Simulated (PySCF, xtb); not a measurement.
B(H)2(Me)(OH2) (CH7BO), SMILES CB.O (of its parts, which are bonded in the computed structure), neutral, multiplicity 1.

Harmonic wavenumbers (cm⁻¹) from GFN2-xTB in xtb at its own minimum, in rising order: 136, 174, 276, 427, 644, 661, 710, 825, 907, 953, 1052, 1080, 1235, 1404, 1428, 1528, 1533, 2432, 2539, 2969, 3015, 3040, 3536, 3573.

Q: What does PySCF 2.14.0 with PBE0-D3(BJ)/def2-TZVP give at its own minimum? (An estimate is asked for; the answer gives what the named calculation found.)

A: 122, 206, 282, 430, 595, 659, 678, 815, 953, 994, 1058, 1155, 1221, 1328, 1462, 1469, 1626, 2452, 2516, 3017, 3080, 3101, 3796, 3895. Paired by order, the mean absolute difference is 58 cm⁻¹ and the zero-point energies are 51.6 and 52.8 kcal/mol.
